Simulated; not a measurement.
`C[S][K]` + H₂S → `[SH][K]` + CH₃SH at 700 K and 1 bar (ligand exchange at a K–S bond).

Computed with an electronic-structure code on PBE0-D4/def2-TZVP structures; ΔE is electronic, products minus reactants. CCSD(T)/CBS is the MP2 limit (def2-TZVPP, def2-QZVPP) plus CCSD(T) − MP2 in def2-TZVPP, frozen cores. This one scheme is used for every species. For K outer-core shells are correlated without core-valence functions, which leaves a few kJ/mol of doubt a bond. Scalar relativity is left out up to krypton.

```json
{"species": "`C[S][K]`", "CCSD(T)/CBS energy (Eh)": "-1037.10009", "H − E (kJ/mol)": "146.7", "S (J/(mol·K))": "394.8"}
{"species": "H₂S", "CCSD(T)/CBS energy (Eh)": "-398.97279", "H − E (kJ/mol)": "64.8", "S (J/(mol·K))": "236.9"}
{"species": "`[SH][K]`", "CCSD(T)/CBS energy (Eh)": "-997.85519", "H − E (kJ/mol)": "51.5", "S (J/(mol·K))": "309.5"}
{"species": "CH₃SH", "CCSD(T)/CBS energy (Eh)": "-438.22835", "H − E (kJ/mol)": "160.2", "S (J/(mol·K))": "309.0"}
```

H − E and S are ideal-gas, rigid-rotor, harmonic terms from PBE0-D4/def2-TZVP. 1 Eh = 2625.50 kJ/mol, R = 8.31446 J/(mol·K).

By hand: ΔE, ΔH, ΔS and ΔG.

ΔE = (-997.85519) + (-438.22835) − (-1037.10009) − (-398.97279) = -0.01066 Eh = -28.0 kJ/mol. Δ(H − E) = 51.5 + 160.2 − 146.7 − 64.8 = 0.2, so ΔH = -27.8 kJ/mol. ΔS = 309.5 + 309.0 − 394.8 − 236.9 = -13.2 J/(mol·K). ΔG = -27.8 − 700 × (-13.2)/1000 = -18.6 kJ/mol.

By hand: the equilibrium constant, and the temperature at which ΔG would vanish if ΔH and ΔS stayed fixed.

log₁₀ K = −ΔG/(RT ln 10) = 1.4. ΔG = 0 at ΔH/ΔS = 2106 K, though so small a ΔS makes that figure unsure.

The number of gas molecules stays the same, so ΔS is small and ΔH decides. A doubt of 5 kJ/mol in ΔE shifts log₁₀ K by 0.4 here. Modes under 60 cm⁻¹, often nearly free rotors, make the harmonic entropy too high. These are equilibria of isolated gas molecules and say nothing of rates. Largest T1 diagnostic: 0.009 (customary marks: 0.02 for closed shells, 0.045 for open ones).

Wall times of runs on species here (3 to 6 atoms): PBE0-D4/def2-TZVPP single point (4 runs), 0.25 to 4 s each on 2 to 4 threads; CCSD(T)/def2-TZVPP single point (4 runs), 0.3 to 22 s each on 2 to 4 threads; PBE0-D4/def2-TZVP relaxation (4 runs), 0.6 to 29 s each on 2 to 4 threads; PBE0-D4/def2-TZVP vibrational analysis (4 runs), 2.9 to 90 s each on 2 to 4 threads; CCSD(T)/def2-QZVPP single point (3 runs), 8 to 14 s each on 2 to 4 threads; MP2/def2-QZVPP single point, 15 s on 2 threads. They ran on AMD EPYC 7R13 or Intel Xeon 6975P-C (where recorded). Some hosts were shared, and the program was a development build.
